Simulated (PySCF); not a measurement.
Compound: ethyldichloroborane, C2H5BCl2.
Numbering: `[CH3:1][CH2:2][B:3]([Cl:4])[Cl:5]` (hydrogens: H6, H7, H8 on C1; H9, H10 on C2)

Method: PBE0-D3(BJ)/def2-TZVP geometry optimisation, gas phase in PySCF; density fitting, grid level 2; the optimiser is geomeTRIC in internal coordinates, started from a GFN2-xTB structure.

The end geometry, which sets the zero of energy:
```
atom  x, y, z in Å
C1     -1.1721    0.4724    0.0110
C2      0.0279   -0.3503    0.4547
B3      1.3239   -0.2563   -0.4018
Cl4     1.4753    0.8325   -1.7622
Cl5     2.7083   -1.2564   -0.0039
H6     -0.9332    1.5371   -0.0229
H7     -1.5023    0.1842   -0.9890
H8     -2.0147    0.3394    0.6924
H9      0.3245   -0.0823    1.4790
H10    -0.2301   -1.4144    0.5318
```

**Question.** These geometries come from the run, each turned onto the end geometry. Order them by energy, lowest first.
A.
```
atom  x, y, z in Å
C1     -1.1784    0.4695    0.0140
C2      0.0408   -0.3189    0.4748
B3      1.3223   -0.2499   -0.4037
Cl4     1.4957    0.7833   -1.8100
Cl5     2.6690   -1.3176   -0.0482
H6     -1.0119    1.5445    0.1019
H7     -1.4139    0.2662   -1.0328
H8     -2.0585    0.2160    0.6079
H9      0.3529   -0.0064    1.4804
H10    -0.2105   -1.3808    0.6049
```
B.
```
atom  x, y, z in Å
C1     -1.1708    0.4722    0.0082
C2      0.0382   -0.3286    0.4726
B3      1.3206   -0.2721   -0.4045
Cl4     1.4475    0.7974   -1.7845
Cl5     2.6919   -1.3060   -0.0424
H6     -0.9893    1.5459    0.0843
H7     -1.4117    0.2603   -1.0354
H8     -2.0520    0.2383    0.6085
H9      0.3493   -0.0132    1.4786
H10    -0.2162   -1.3882    0.6037
```
C.
```
atom  x, y, z in Å
C1     -1.1730    0.4710    0.0102
C2      0.0341   -0.3360    0.4651
B3      1.3168   -0.2735   -0.4145
Cl4     1.4681    0.8065   -1.7817
Cl5     2.6922   -1.2880   -0.0260
H6     -0.9759    1.5432    0.0656
H7     -1.4368    0.2449   -1.0248
H8     -2.0449    0.2592    0.6321
H9      0.3475   -0.0256    1.4727
H10    -0.2206   -1.3958    0.5903
```
D.
```
atom  x, y, z in Å
C1     -1.1566    0.4828    0.0141
C2      0.0296   -0.3703    0.4716
B3      1.3416   -0.2546   -0.4160
Cl4     1.4184    0.7630   -1.7931
Cl5     2.7414   -1.1715   -0.0032
H6     -0.8915    1.5368    0.0112
H7     -1.4584    0.2084   -0.9932
H8     -2.0052    0.3407    0.6784
H9      0.2723   -0.1113    1.5068
H10    -0.2842   -1.4180    0.5124
```

**Answer.** C (0.005 eV), B (0.008 eV), A (0.017 eV), D (0.053 eV).

In the order of the answer:

```tsv
step	E above end (eV)	largest force (eV/Å)	rms force component (eV/Å)	rms distance from end (Å)	rms bond change (Å)	bond most changed (Å)
5	0.005	0.06	0.015	0.064	0.000	B3–Cl5 -0.001
3	0.008	0.10	0.030	0.083	0.001	C2–B3 -0.002
2	0.017	0.33	0.079	0.095	0.002	B3–Cl4 +0.005
0	0.053	1.45	0.375	0.057	0.019	B3–Cl4 -0.035
```

The cost below is that of the whole optimisation. Time: 2.9 min; peak memory 0.89 GiB. Hardware: one thread, Arm Neoverse N1 (aarch64), shared host with 64 logical CPUs at a one-minute load of 45.
